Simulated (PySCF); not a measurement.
An unknown is described by computed data only.

Formula: C9H8O2.

| Item | Value |
| --- | --- |
| 1H NMR | chemical shifts (computed TMS as zero) by class: 8.29 (1 H), 7.79 (1 H), 7.73 (1 H), 7.48 (1 H), 7.10 (1 H), 4.95 (2 H), 0.34 (1 H) ppm [GIAO PBE0/pcSseg-1] |
| NMR, other nuclei | isotropic shieldings of nuclei other than C and H, by class: 77 (1 O), 261 (1 O) ppm [GIAO PBE0/pcSseg-1] |
| Rotational structure | rotational constants A, B, C: 2.960, 0.719, 0.605 GHz [GFN2-xTB] |
| 13C NMR | chemical shifts (computed TMS as zero) by class: 160.6 (1 C), 151.6 (1 C), 142.6 (1 C), 135.2 (1 C), 128.9 (1 C), 128.8 (1 C), 116.3 (1 C), 113.5 (1 C), 72.5 (1 C) ppm [GIAO PBE0/pcSseg-1] |
| Dipole | 1.27 D [PBE0/pcSseg-1] |

Gas-phase values; electronic properties from PySCF, density fitting. Levels stand in brackets. Geometry: GFN2-xTB, one conformer, isolated molecule. GFN2-xTB frequencies show an imaginary mode (28i cm⁻¹), so this geometry is no minimum at that level. Each NMR value is the plain mean over a class of atoms that symmetry, rotation or inversion makes alike.

**Question.** Give a SMILES that accounts for the data.

**Answer.** Numbering: `[OH:1][CH2:2][c:3]1[cH:4][cH:5][c:6]2[o:7][cH:8][cH:9][c:10]2[cH:11]1`. Its formula, C9H8O2, gives 6 degrees of unsaturation: 2 rings and 4 π bonds in the structure found (Kekulé form). 9 carbons fall into 9 classes; from least to most shielded: ring-fusion aromatic carbon [C6] (160.6 ppm), aromatic CH next to a ring oxygen [C8] (151.6 ppm), substituted aromatic carbon [C3] (142.6 ppm), ring-fusion aromatic carbon [C10] (135.2 ppm), aromatic CH carbon [C11] (128.9 ppm), aromatic CH carbon [C4] (128.8 ppm), aromatic CH carbon [C5] (116.3 ppm), aromatic CH carbon [C9] (113.5 ppm), carbinol carbon (C–OH) [C2] (72.5 ppm). Hydrogen classes from least to most shielded: 1 H on an aromatic CH carbon, C11 (8.29 ppm), 1 H on an aromatic CH next to a ring oxygen, C8 (7.79 ppm), 1 H on an aromatic CH carbon, C5 (7.73 ppm), 1 H on an aromatic CH carbon, C4 (7.48 ppm), 1 H on an aromatic CH carbon, C9 (7.10 ppm), 2 H on a carbinol carbon (C–OH), C2 (4.95 ppm), 1 H on an alcohol oxygen, O1 (0.34 ppm). The other shieldings belong to: 77 ppm, furan-type oxygen [O7]; 261 ppm, alcohol oxygen [O1]. The optimised geometry has point group C1 and is an asymmetric top. Structure: `OCc1ccc2occc2c1`. Computed isomers that give other values at the same levels: `C=COC(=O)c1ccccc1` (13C chemical shifts (computed TMS as zero) by class: 168.2 (1 C), 149.6 (1 C), 139.7 (1 C), 137.3 (2 C), 133.8 (2 C), 133.6 (1 C), 101.5 (1 C) ppm); `C=C(C)C1=CC=CC(=O)C1=O` (13C chemical shifts (computed TMS as zero) by class: 191.9 (1 C), 191.3 (1 C), 149.8 (1 C), 146.3 (1 C), 143.2 (1 C), 137.1 (1 C), 133.8 (1 C), 133.3 (1 C), 24.5 (1 C) ppm); `C1=CC(c2ccco2)C=CO1` (13C chemical shifts (computed TMS as zero) by class: 169.7 (1 C), 146.3 (2 C), 143.6 (1 C), 118.8 (1 C), 118.8 (1 C), 110.3 (2 C), 34.4 (1 C) ppm). The assignments are read from this structure; whether some other isomer fits the data as well wasn't checked.

Shape of the structure used: `[OH:1][CH2:2][c:3]1[cH:4][cH:5][c:6]2[o:7][cH:8][cH:9][c:10]2[cH:11]1`: O1–C2–C3–C4 102°, H–O1–C2–C3 -55°.

Timing: 4 timed runs behind this (PBE0/pcSseg-1 NMR shielding; inputs of 19 atoms) took 40 to 60 s of wall time each, on one thread (processor not recorded).
